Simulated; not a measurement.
Isolated molecules relaxed with PBE0-D4/def2-TZVP; ΔE leaves out vibrations. CCSD(T)/CBS adds triple-zeta CCSD(T) − MP2 to the extrapolated MP2 energy (def2 sets, frozen cores). DFT in def2-TZVPP. HSE06 is defined as in plane-wave codes. One conformer a species, not always the lowest.

`CBCSC` + `C1[SiH2][SiH2]1` → `CBC1[SiH2][SiH2]1` + `CSC`  (formal exchange of groups at a B–C bond)

`CBCSC`:

Cartesian coordinates in Å:
```
C 1.632 -0.110 -1.767
B 0.299 0.621 -1.460
C -0.536 0.435 -0.151
S 0.166 -0.680 1.070
C -1.109 -0.613 2.333
H 1.873 -0.183 -2.828
H 1.731 -1.088 -1.288
H 2.414 0.523 -1.316
H -0.140 1.426 -2.239
H -0.716 1.425 0.292
H -1.530 0.079 -0.464
H -0.791 -1.262 3.150
H -2.064 -0.974 1.949
H -1.229 0.402 2.719
```

`C1[SiH2][SiH2]1`:

Cartesian coordinates in Å:
```
C 0.919 -0.130 0.341
Si -0.716 -1.020 -0.026
Si -0.288 1.163 -0.346
H 1.205 -0.033 1.386
H 1.773 -0.389 -0.280
H -1.477 -1.503 1.150
H -0.695 -1.993 -1.144
H 0.030 1.708 -1.687
H -0.751 2.198 0.607
```

`CBC1[SiH2][SiH2]1`:

Cartesian coordinates in Å:
```
C 0.649 -2.229 -0.094
B 0.443 -0.701 -0.355
C -0.242 0.262 0.605
Si -1.442 1.316 -0.475
Si 0.442 2.034 0.467
H 1.725 -2.442 -0.067
H 0.266 -2.821 -0.932
H 0.205 -2.600 0.832
H 0.851 -0.247 -1.400
H -0.598 -0.119 1.560
H -2.715 1.639 0.211
H -1.646 0.874 -1.872
H 1.759 2.196 -0.185
H 0.303 2.838 1.704
```

`CSC`:

Cartesian coordinates in Å:
```
C -0.392 0.072 1.310
S 0.833 -0.778 0.310
C 0.421 -0.098 -1.300
H -0.256 1.154 1.267
H -0.252 -0.257 2.340
H -1.406 -0.184 0.996
H 0.548 0.986 -1.315
H 1.107 -0.542 -2.022
H -0.602 -0.352 -1.586
```

```
          level  ΔE (kcal/mol)  difference from CCSD(T)/CBS
        BLYP-D4          -11.0                          0.9
      r2SCAN-D4          -11.5                          0.4
         B97M-V          -11.3                          0.6
       HSE06-D4          -11.6                          0.3
       PBE-QIDH          -12.1                         -0.2
            PBE          -11.2                          0.7
         r2SCAN          -11.4                          0.5
        r2SCANh          -11.4                          0.5
    HF/def2-SVP           -9.5                          2.4
CCSD/def2-TZVPP          -11.5                          0.4
    CCSD(T)/CBS          -11.9                            0
```

Largest T1 diagnostic among the species: 0.013.

Leaving LDA and LC-ωPBE aside and taking each functional with its dispersion term where it has one, the values, not all of them listed here, spread over 1.5 kcal/mol, from PBE-QIDH to CAM-B3LYP-D4. In def2-TZVPP, CCSD(T) changes the Hartree–Fock value by −2.0 kcal/mol (the triples alone add −0.5 kcal/mol) and MP2 changes it by −2.8 kcal/mol.

CCSD(T)/CBS has its own doubt, a few kJ/mol and more with outer-core shells, so smaller differences from it don't rank the levels.

Wall-clock times of runs on species here (9 to 14 atoms): BLYP-D4/def2-TZVPP single point (4 runs), 1.5 to 3 s each; PBE0-D4/def2-TZVPP single point (4 runs), 2 to 4.4 s each; CCSD(T)/def2-SVP single point (4 runs), 1.6 to 8.5 s each; B3LYP-D4/def2-TZVPP single point (4 runs), 2.7 to 8 s each; PBE0-D4/def2-TZVP relaxation (4 runs), 11 to 64 s each; CCSD(T)/def2-TZVPP single point (4 runs), 27 s to 12 min each. They ran on 2 to 4 threads of various AMD EPYC and Arm Neoverse processors (where recorded). Some hosts were shared with other jobs. The program was a development build.
